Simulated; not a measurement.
O3W, charge -1, doublet, geometry from GFN2-xTB (such geometries of metal compounds can be far from the true shape) (the multiplicity is a formal guess) (core potentials on W) (a gas-phase anion, which may not be bound at this level); the program with R2SCAN/def2-SVP.

This input is right and runs as meant.

Input for the program:
Input:
```yaml
crystal:
  periodic: [false, false, false]
  atoms:
    - {symbol: W, position_ang: [0.00000000, 0.00000000, 0.00000000]}
    - {symbol: O, position_ang: [1.54088556, -0.32207064, -0.68740617]}
    - {symbol: O, position_ang: [-0.49883780, -0.83178938, 1.41769966]}
    - {symbol: O, position_ang: [-1.04204776, 1.15386002, -0.73029349]}
basis:
  gaussian:
    orbitals: def2-SVP
hamiltonian:
  xc: r2scan
total_charge: -1
magnetization: {spin_polarized: true, initial_magnetization: 1}
```

It converges to -292.69443 Eh.

Edit:
```diff
 total_charge: -1
-magnetization: {spin_polarized: true, initial_magnetization: 1}
+magnetization: {spin_polarized: true, initial_magnetization: 2}
```

Task: What happens when this is run?

Result: initial_magnetization was given the multiplicity, not the unpaired electrons. The program stops before any SCF cycle: `Error: a molecule whose nuclei and cores have a total charge of 38 cannot have a net charge of -1 together with 2 unpaired electrons`.

Edit:
Input:
```diff
 hamiltonian:
-  xc: r2scan
+  xc: r2csan
 total_charge: -1
```

Task: Predict the outcome of the edited job.

Result: The functional is misspelt as r2csan. The program stops before any SCF cycle: `Error: YAML parse error: error: line 12 column 7: hamiltonian.xc: unknown variant 'r2csan', expected one of 'lda', 'lda-pw', 'pw92', 'pbe', 'pbesol', 'rpbe', 'revpbe', 'blyp', 'pbe0', 'revpbe0', 'b3lyp', 'b3lyp5', 'hse06', 'wpbeh', 'hiss', 'lc_wpbe', 'cam_b3ly`.

Edit:
```diff
 total_charge: -1
-magnetization: {spin_polarized: true, initial_magnetization: 1}
```

Task: What happens when this is run?

Result: The magnetization block was left out for an open shell. The run ends without an error, but with the result of another method (restricted open-shell): -292.69311 Eh against -292.69443 Eh for the correct input (0.83 kcal/mol). Signs: <S^2> 0.75 in place of 0.76.

Edit:
Input:
```diff
-    - {symbol: O, position_ang: [1.54088556, -0.32207064, -0.68740617]}
-    - {symbol: O, position_ang: [-0.49883780, -0.83178938, 1.41769966]}
-    - {symbol: O, position_ang: [-1.04204776, 1.15386002, -0.73029349]}
+    - {symbol: O, position_ang: [2.91185170, -0.60862530, -1.29900940]}
+    - {symbol: O, position_ang: [-0.94266682, -1.57185412, 2.67906408]}
+    - {symbol: O, position_ang: [-1.96918488, 2.18047942, -1.38005469]}
 basis:
```

Task: What happens when this is run?

Result: Coordinates in bohr were typed under position_ang. The run ends without an error, but with the wrong result: -292.04032 Eh against -292.69443 Eh for the correct input (410.5 kcal/mol). Signs: <S^2> 4.96 in place of 0.76.
